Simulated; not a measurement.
Trend from O to Po: ionisation energy by Delta-SCF between NIST ground configurations, and size. Method: scalar-relativistic Kohn-Sham, SCAN, spin-unpolarised, spherical densities, finite nucleus; meta-GGA in the generalised Kohn-Sham scheme; Fermi nuclear charge, rms radius of each element as measured or else 0.836 A^(1/3) + 0.57 fm; computed with a radial shooting solver on a logarithmic mesh with Libxc functionals.

| species | configuration | IE (eV) | NIST (eV) | kind | outermost | <r> outermost (bohr) | r at 0.001 e/bohr^3 (bohr) |
|---|---|---|---|---|---|---|---|
| O | [He] 2s2 2p4 | 16.680 | 13.618 | exp. | 2p | 1.26 | 3.26 |
| S | [Ne] 3s2 3p4 | 11.976 | 10.360 | exp. | 3p | 2.06 | 4.07 |
| Se | [Ar] 3d10 4s2 4p4 | 11.059 | 9.752 | exp. | 4p | 2.28 | 4.26 |
| Te | [Kr] 4d10 5s2 5p4 | 9.947 | 9.010 | exp. | 5p | 2.65 | 4.61 |
| Po | [Hg] 6p4 | 9.387 | 8.418 | exp. | 6p | 2.80 | 4.72 |

Reference values: NIST Atomic Spectra Database (exp. = measured, semi-emp. = semi-empirical, theory = theoretical value adopted there). Spin polarisation and multiplet splitting are left out, so open shells lie too high by an amount that depends on their filling. Spin-orbit splitting is averaged out at the scalar-relativistic level.

Beside tabulated values, note that spin-unpolarised runs miss the spin-polarisation part of the exchange energy of open shells, and scalar-relativistic runs lack spin-orbit coupling.

Run times: 10 timed runs behind this took 0.09 to 0.23 s of wall time each (median 0.16 s), on one thread (processor not recorded).
